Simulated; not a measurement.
Cost and result for the atomization energy of `BOC(=C)[SiH3]` (12 atoms, 11 bonds).

```xyz
12

B    -0.121    1.873    0.900
O     0.829    0.953    0.643
C     0.578   -0.243    0.000
C     1.610   -1.058   -0.192
Si   -1.153   -0.705   -0.585
H     0.229    2.865    1.464
H    -1.258    1.680    0.566
H     2.606   -0.789    0.146
H     1.473   -2.008   -0.690
H    -1.672    0.261   -1.586
H    -2.111   -0.787    0.547
H    -1.010   -2.042   -1.213
```

Charge 0, multiplicity 1. The structure was optimised at the PBE0-D4/def2-TZVP level. It is one conformer, not always the lowest. Program: an electronic-structure code. All runs use 4 threads of an AMD EPYC 7B13 on a shared host. Times are those of one run each, without the atoms' runs, and a repeat can differ threefold. Electronic energies, without spin–orbit coupling; frozen cores. CCSD(T)/CBS adds CCSD(T) − MP2 in def2-TZVPP to the MP2 limit, and its time is that of the two runs behind it. T1 = 0.014. B3LYP takes the VWN-RPA correlation (the form of Gaussian; ORCA's B3LYP/G).

CCSD(T)/CBS is a level of theory with its own doubt, some kJ/mol a heavy atom from the limit and from the frozen cores, so smaller differences don't rank the functionals.

```json
{"level": "CCSD(T)/CBS(def2)", "functions": "–", "atomization (kJ/mol)": "4506.0", "difference from CCSD(T)/CBS": "0.0", "per bond": "0.0"}
{"level": "PBE0-D4/def2-TZVPP", "functions": "264", "atomization (kJ/mol)": "4515.7", "difference from CCSD(T)/CBS": "9.7", "per bond": "0.9"}
{"level": "PBE-D4/def2-TZVPP (with forces)", "functions": "264", "atomization (kJ/mol)": "4585.4", "difference from CCSD(T)/CBS": "79.4", "per bond": "7.2"}
{"level": "B2PLYP/def2-TZVPP", "functions": "264", "atomization (kJ/mol)": "4474.9", "difference from CCSD(T)/CBS": "-31.1", "per bond": "-2.8"}
{"level": "CCSD(T)/def2-TZVPP", "functions": "264", "atomization (kJ/mol)": "4400.2", "difference from CCSD(T)/CBS": "-105.8", "per bond": "-9.6"}
{"level": "MP2/def2-QZVPP", "functions": "508", "atomization (kJ/mol)": "4524.3", "difference from CCSD(T)/CBS": "18.3", "per bond": "1.7"}
{"level": "r2SCAN-D4/def2-TZVPP (with forces)", "functions": "264", "atomization (kJ/mol)": "4531.4", "difference from CCSD(T)/CBS": "25.4", "per bond": "2.3"}
{"level": "ωB97X-V/def2-TZVPP", "functions": "264", "atomization (kJ/mol)": "4525.1", "difference from CCSD(T)/CBS": "19.1", "per bond": "1.7"}
{"level": "B3LYP-D4/def2-TZVPP (with forces)", "functions": "264", "atomization (kJ/mol)": "4526.6", "difference from CCSD(T)/CBS": "20.6", "per bond": "1.9"}
{"level": "ωB97M-V/def2-TZVPP (with forces)", "functions": "264", "atomization (kJ/mol)": "4530.3", "difference from CCSD(T)/CBS": "24.3", "per bond": "2.2"}
```

Order the runs by time, with rough figures. (Estimate.)

Computed: PBE-D4/def2-TZVPP (with forces) 2.3 s; PBE0-D4/def2-TZVPP 2.8 s; r2SCAN-D4/def2-TZVPP (with forces) 4 s; B3LYP-D4/def2-TZVPP (with forces) 4.6 s; B2PLYP/def2-TZVPP 5.5 s; ωB97X-V/def2-TZVPP 6.5 s; ωB97M-V/def2-TZVPP (with forces) 9 s; MP2/def2-QZVPP 21 s; CCSD(T)/def2-TZVPP 120 s; CCSD(T)/CBS(def2) 2.3 min.

In def2-TZVPP, CCSD(T) changes the Hartree–Fock value by +1016.0 kJ/mol (the triples alone add +62.7 kJ/mol) and MP2 changes it by +1077.3 kJ/mol; breaking electron pairs costs correlation energy, which Hartree–Fock lacks. From PBE to PBE0 (25 % exact exchange), in def2-TZVPP and without D4, the atomization energy moves by −65.9 kJ/mol: exact exchange takes away binding that semilocal exchange gives to molecules. The D4 term adds +39.6 kJ/mol with B3LYP and +20.8 kJ/mol with PBE0; it sums over pairs of atoms, weighted by their polarisabilities, and B3LYP, whose exchange is more repulsive, gets the larger term.
